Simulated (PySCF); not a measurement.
H₃F₃GaN (SMILES N.[F][Ga]([F])[F]), singlet, geometry from GFN2-xTB (such geometries of metal compounds can be far from the true shape); HF/6-31G, C-PCM(water) run with PySCF.

The PySCF input:
```python
from pyscf import gto, scf, solvent

mol = gto.Mole()
mol.atom = '''
    Ga   -0.019173    0.138826    0.174774
    F     1.666844    0.431643    0.454853
    F    -0.847476   -0.929830    1.260467
    F    -0.942532    1.389969   -0.592619
    N     0.161275   -1.167731   -1.470104
    H    -0.390926   -0.822156   -2.254947
    H    -0.172265   -2.097949   -1.217574
    H     1.137110   -1.235427   -1.759048
'''
mol.basis = '6-31g'
mol.charge = 0
mol.spin = 0
mol.verbose = 4
mol.build()

mf = scf.RHF(mol)
mf = mf.PCM()
mf.with_solvent.method = 'C-PCM'
mf.with_solvent.eps = 78.3553
mf.kernel()
```

Output, abridged:

```
PySCF version 2.14.0

[INPUT] verbose = 4
[INPUT] num. atoms = 8
[INPUT] num. electrons = 68
[INPUT] charge = 0
[INPUT] spin (= nelec alpha-beta = 2S) = 0
[INPUT] symmetry False subgroup None
[INPUT] Mole.unit = angstrom
[INPUT] Symbol           X                Y                Z      unit          X                Y                Z       unit  Magmom
[INPUT]  1 Ga    -0.019173000000   0.138826000000   0.174774000000 AA   -0.036231718986   0.262343118969   0.330274993695 Bohr   0.0
[INPUT]  2 F      1.666844000000   0.431643000000   0.454853000000 AA    3.149878652375   0.815687053586   0.859547596937 Bohr   0.0
[INPUT]  3 F     -0.847476000000  -0.929830000000   1.260467000000 AA   -1.601497537142  -1.757124042404   2.381937419052 Bohr   0.0
[INPUT]  4 F     -0.942532000000   1.389969000000  -0.592619000000 AA   -1.781127343639   2.626660731636  -1.119887606214 Bohr   0.0
[INPUT]  5 N      0.161275000000  -1.167731000000  -1.470104000000 AA    0.304765580739  -2.206691777164  -2.778093934628 Bohr   0.0
[INPUT]  6 H     -0.390926000000  -0.822156000000  -2.254947000000 AA   -0.738743074972  -1.553649671668  -4.261232255410 Bohr   0.0
[INPUT]  7 H     -0.172265000000  -2.097949000000  -1.217574000000 AA   -0.325533670848  -3.964549033305  -2.300881396391 Bohr   0.0
[INPUT]  8 H      1.137110000000  -1.235427000000  -1.759048000000 AA    2.148826473504  -2.334618676893  -3.324118959964 Bohr   0.0

nuclear repulsion = 430.957645837951
number of shells = 37
number of NR pGTOs = 190
number of NR cGTOs = 69
basis = 6-31g
ecp = {}

******** <class 'pyscf.solvent._attach_solvent.PCMRHF'> ********
method = PCMRHF
initial guess = minao
damping factor = 0
level_shift factor = 0
DIIS = <class 'pyscf.scf.diis.CDIIS'>
diis_start_cycle = 1
diis_space = 8
diis_damp = 0
SCF conv_tol = 1e-09
SCF conv_tol_grad = None
SCF max_cycles = 50
direct_scf = True
direct_scf_tol = 1e-13
******** <class 'pyscf.solvent.pcm.PCM'> (In testing) ********

WARN: PCM is an experimental feature. It is still in testing.
Features and APIs may be changed in the future.

lebedev_order = 29 (302 grids per sphere)
eps = 78.3553
frozen = False
Set gradient conv threshold to 3.16228e-05
Initial guess from minao.
PCM E_diel = -0.00105409657820063
Solvent Energy = -0.00105409657820063
init E= -2276.84319923558
  HOMO = -0.396982843823412  LUMO = -0.0226822498538128  gap/eV = 10.18524
PCM E_diel = -0.0519342938823424
Solvent Energy = -0.0519342938823424
cycle= 1 E= -2277.45968017387  delta_E= -0.616  |g|= 0.847  |ddm|= 2.57
  HOMO = -0.486389339637839  LUMO = 0.107967449741864  gap/eV = 16.17327
PCM E_diel = -0.0394326905348333
Solvent Energy = -0.0394326905348333
cycle= 2 E= -2277.55006416133  delta_E= -0.0904  |g|= 0.536  |ddm|= 0.904
  HOMO = -0.521117368706616  LUMO = 0.0989305314975359  gap/eV = 16.87236
PCM E_diel = -0.0421443605024752
Solvent Energy = -0.0421443605024752
cycle= 3 E= -2277.59371366801  delta_E= -0.0436  |g|= 0.0357  |ddm|= 0.302
  HOMO = -0.521642267652226  LUMO = 0.101038921969139  gap/eV = 16.94402
PCM E_diel = -0.0415866382448258
Solvent Energy = -0.0415866382448258
cycle= 4 E= -2277.594238205  delta_E= -0.000525  |g|= 0.014  |ddm|= 0.058
  HOMO = -0.521876501282606  LUMO = 0.101271566199933  gap/eV = 16.95672
PCM E_diel = -0.0414851713078278
Solvent Energy = -0.0414851713078278
cycle= 5 E= -2277.5942700994  delta_E= -3.19e-05  |g|= 0.00325  |ddm|= 0.00999
  HOMO = -0.522025925568498  LUMO = 0.101251752394171  gap/eV = 16.96025
PCM E_diel = -0.0413941879232435
Solvent Energy = -0.0413941879232435
cycle= 6 E= -2277.59427629804  delta_E= -6.2e-06  |g|= 0.00071  |ddm|= 0.00678
  HOMO = -0.522203424626805  LUMO = 0.101261927632736  gap/eV = 16.96536
PCM E_diel = -0.0413648010145391
Solvent Energy = -0.0413648010145391
cycle= 7 E= -2277.59427665232  delta_E= -3.54e-07  |g|= 0.000146  |ddm|= 0.00174
  HOMO = -0.522161791017295  LUMO = 0.10126427226256  gap/eV = 16.96429
PCM E_diel = -0.0413598954699863
Solvent Energy = -0.0413598954699863
cycle= 8 E= -2277.59427666255  delta_E= -1.02e-08  |g|= 5.18e-05  |ddm|= 0.000255
  HOMO = -0.522170256327615  LUMO = 0.101262446960537  gap/eV = 16.96447
PCM E_diel = -0.0413587445571017
Solvent Energy = -0.0413587445571017
cycle= 9 E= -2277.59427666354  delta_E= -9.88e-10  |g|= 9.93e-06  |ddm|= 6.83e-05
  HOMO = -0.522168573990972  LUMO = 0.101262469501389  gap/eV = 16.96442
PCM E_diel = -0.0413585973610722
Solvent Energy = -0.0413585973610722
Extra cycle  E= -2277.59427666357  delta_E= -2.59e-11  |g|= 4.61e-06  |ddm|= 1.47e-05
converged SCF energy = -2277.59427666357
```
